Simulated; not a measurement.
Reactions of CH₇AlGe (`[CH3][AlH][GeH3]`).

Computed with an electronic-structure code on PBE0-D4/def2-TZVP structures; ΔE is electronic, products minus reactants. CBS: MP2 limit from def2 TZ/QZ plus the TZ coupled-cluster correction, frozen cores. This one scheme is used for every species, atoms too. No spin–orbit coupling; open shells (•) take unrestricted orbitals. For Ge, Se outer-core shells are correlated without core-valence functions, so the limit isn't a true one: a few kJ/mol of doubt a bond, and 10 to 20 or more in all where bonds break to atoms. Scalar relativity is left out up to krypton. Each species was taken in one conformer, which may not be the lowest.

```
                                                          reaction  CCSD(T)/CBS(def2) (kJ/mol)
               `[CH3][AlH][GeH3]` + BH₃ → `[BH2][AlH][CH3]` + GeH₄                          57
                    `[CH3][AlH][GeH3]` + H₂ → `[AlH2][GeH3]` + CH₄                         -22
         `[CH3][AlH][GeH3]` + H₂Se → `[GeH3][SeH]` + `[CH3][AlH2]`                         -23
                      `[CH3][AlH][GeH3]` → `[CH3][Al][GeH3]`• + H•                         366
           `[CH3][AlH][GeH3]` → `[AlH2][GeH3]` + `[CH2]` (triplet)                         482
  `[CH3][AlH][GeH3]` + `F[C](F)F`• → `[CH3][Al][GeH3]`• + `FC(F)F`                        -113
`[CH3][AlH][GeH3]` + `CB(N)F` → `NB(F)[CH2][GeH3]` + `[CH3][AlH2]`                           ?
  `[CH3][AlH][GeH3]` + `C[SiH2]N` → `[CH3][AlH][NH][SiH2]C` + GeH₄                           ?
    `[CH3][AlH][GeH3]` + `CNBF` → `C[N]([GeH3])BF` + `[CH3][AlH2]`                           ?
              `[CH3][AlH][GeH3]` + CH₃SH → `C[S][AlH][GeH3]` + CH₄                        -126
```

**Question.** Fill in the missing values. (Estimate.)

**Answer.** The program gave: `[CH3][AlH][GeH3]` + `CB(N)F` → `NB(F)[CH2][GeH3]` + `[CH3][AlH2]`: +38.3 kJ/mol; `[CH3][AlH][GeH3]` + `C[SiH2]N` → `[CH3][AlH][NH][SiH2]C` + GeH₄: -83.3 kJ/mol; `[CH3][AlH][GeH3]` + `CNBF` → `C[N]([GeH3])BF` + `[CH3][AlH2]`: +29.9 kJ/mol.

Largest T1 diagnostic: 0.014, for `F[C](F)F`•.

Wall times of runs on species here (2 to 15 atoms): PBE0-D4/def2-TZVP relaxation (22 runs), 0.15 to 78 s each; PBE0-D4/def2-TZVP vibrational analysis (20 runs), 0.15 s to 2.8 min each. They ran on 2 to 4 threads of various AMD EPYC, Arm Neoverse and Intel Xeon processors (where recorded). Some hosts were shared, and the program was a development build.
